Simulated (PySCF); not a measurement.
C4H14GeSi2.
Structure used (PBE0-D3(BJ)/def2-SVP), in Å, numbered top down from 1:
```
atom  x, y, z in Å
Ge1    3.5324    1.3342    0.8659
Si2    2.9240   -0.8756    0.2070
Si3    0.7485   -0.9379   -0.6678
C4    -0.4676   -0.1380    0.5358
C5    -0.4123    1.4143    0.5503
C6    -1.6717    1.4396   -0.3361
C7    -1.9262   -0.0379    0.0147
H8     3.3283    2.3240   -0.2981
H9     5.0090    1.4006    1.3015
H10    2.6604    1.8016    2.0475
H11    3.0059   -1.7589    1.4155
H12    3.9216   -1.3714   -0.7939
H13    0.7325   -0.1887   -1.9670
H14    0.3582   -2.3572   -0.9493
H15   -0.3505   -0.6239    1.5188
H16   -0.5967    1.8192    1.5573
H17    0.4896    1.9067    0.1513
H18   -1.4224    1.5736   -1.3994
H19   -2.4576    2.1635   -0.0751
H20   -2.2305   -0.7088   -0.8047
H21   -2.6548   -0.1531    0.8323
```

Computed with PySCF at PBE0/pcSseg-1, non-relativistic, on one gas-phase PBE0-D3(BJ)/def2-SVP geometry that isn't relaxed in the solvent. The solvent is an IEF-PCM continuum (Bondi radii, 1.10 Å for H, scaled by 1.2). Only the electrostatic response of the medium enters. Spin–orbit coupling is left out although an atom past zinc is present.

Gas phase at PBE0/pcSseg-1: HOMO -7.73 eV, LUMO -0.10 eV, dipole 1.09 D.

Task: What does the continuum do to the energy, the frontier levels and the dipole at PBE0/pcSseg-1 in chloroform and water?

Result: 
| solvent | ε | E(solvent) − E(gas) (kcal/mol) | polarisation term (kcal/mol) | distortion of the solute (kcal/mol) | HOMO (eV) | LUMO (eV) | dipole (D) |
| --- | --- | --- | --- | --- | --- | --- | --- |
| chloroform | 4.711 | -0.56 | -0.59 | 0.03 | -7.61 | 0.00 | 1.26 |
| water | 78.36 | -0.79 | -0.86 | 0.07 | -7.59 | 0.02 | 1.33 |

Polarisation term: ½ Σ q·V over the induced surface charges. Distortion: the rise of the solute's own energy as its density leaves the gas-phase optimum. From chloroform to water the lowering changes by a factor 1.41, Onsager's factor (ε − 1)/(2ε + 1) by 1.38 and ε itself by 16.6.

Task: Which radius a makes the point-dipole formula ΔE = −[(ε − 1)/(2ε + 1)]·μ²/a³ give the value in water, with the gas-phase dipole?

Result: μ = 0.429 au and |ΔE| = 0.00126 Eh give a = 2.20 Å; the farthest nucleus lies 4.67 Å from the centroid of the nuclei, so such a sphere wouldn't even hold the nuclei. The formula assumes a rigid point dipole at the centre of a sphere.

Task: Give the dipole vector in the frame of the coordinates (D, pointing from negative to positive charge), gas and water.

Result: Gas (-1.03, 0.17, 0.32), solvent (-1.23, 0.21, 0.46). Its length changes by +22 % and its direction by 3°.

Task: Which ESP-fitted charges (PBE0/pcSseg-1) respond most in chloroform (means over atoms taken as equivalent)?

Result: 
| atoms | environment | gas (e) | solvent (e) | change |
| --- | --- | --- | --- | --- |
| C4 | sp3 carbon bound to silicon | +0.080 | +0.099 | +0.019 |
| Si2 | SiH2 silicon | +0.104 | +0.117 | +0.013 |
| C5/C7 | four-membered-ring carbon | -0.229 | -0.242 | -0.013 |
| C6 | four-membered-ring carbon | +0.012 | +0.018 | +0.006 |
| H11/H12 | Si–H hydrogen | -0.053 | -0.058 | -0.005 |
| H13/H14 | Si–H hydrogen | -0.063 | -0.068 | -0.005 |
| H16/H21 | methylene hydrogen | +0.088 | +0.092 | +0.004 |
| Si3 | SiH2 silicon | +0.144 | +0.146 | +0.002 |
| H17/H20 | methylene hydrogen | +0.067 | +0.069 | +0.002 |
| H8/H9/H10 | Ge–H hydrogen | -0.035 | -0.037 | -0.002 |
| H18 | methylene hydrogen | +0.033 | +0.032 | -0.001 |
| H19 | methylene hydrogen | +0.029 | +0.029 | 0.000 |

Time and hardware: 3 timed runs behind this (PBE0/pcSseg-1 NMR shielding; inputs of 21 atoms) took 89 to 98 s of wall time each, on one thread of Arm Neoverse N1. The hosts were shared with other jobs, which can slow a run.
